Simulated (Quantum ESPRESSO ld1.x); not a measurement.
The numbers below are computed, except where a source is named.
Species: At IX. Configuration: [Xe] 4f14 5d9. Level of theory: Dirac Kohn-Sham, PBE, spin-unpolarised, spherical densities, point nucleus; open shells are shared between the two j in proportion to 2j + 1 (ld1.x of Quantum ESPRESSO 7.5).

Unscreened Slater integrals over Kohn-Sham orbitals (cm^-1). Large and small components are both included.

| integral | value |
|---|---|
| F0(5d5/2,5d5/2) | 183760 |
| F2(5d5/2,5d5/2) | 98073 |
| F4(5d5/2,5d5/2) | 66613 |
| F0(5d5/2,5d3/2) | 186130 |
| F2(5d5/2,5d3/2) | 99204 |
| G2(5d5/2,5d3/2) | 99009 |
| G4(5d5/2,5d3/2) | 67257 |
| F0(5d5/2,5p3/2) | 198110 |
| F2(5d5/2,5p3/2) | 103800 |
| G1(5d5/2,5p3/2) | 129350 |
| G3(5d5/2,5p3/2) | 81443 |
| F0(5d5/2,5p1/2) | 204640 |
| G3(5d5/2,5p1/2) | 75455 |
| F0(5d3/2,5d3/2) | 188620 |
| F2(5d3/2,5d3/2) | 100560 |
| F0(5d3/2,5p3/2) | 201260 |
| F2(5d3/2,5p3/2) | 106250 |
| G1(5d3/2,5p3/2) | 133820 |
| G3(5d3/2,5p3/2) | 84286 |
| F0(5d3/2,5p1/2) | 208260 |
| G1(5d3/2,5p1/2) | 126430 |
| F0(5p3/2,5p3/2) | 217470 |
| F2(5p3/2,5p3/2) | 117770 |
| F0(5p3/2,5p1/2) | 226910 |
| G2(5p3/2,5p1/2) | 118290 |
| F0(5p1/2,5p1/2) | 238360 |

Cost: the run behind this took 1.6 s of wall time on one thread (processor not recorded).
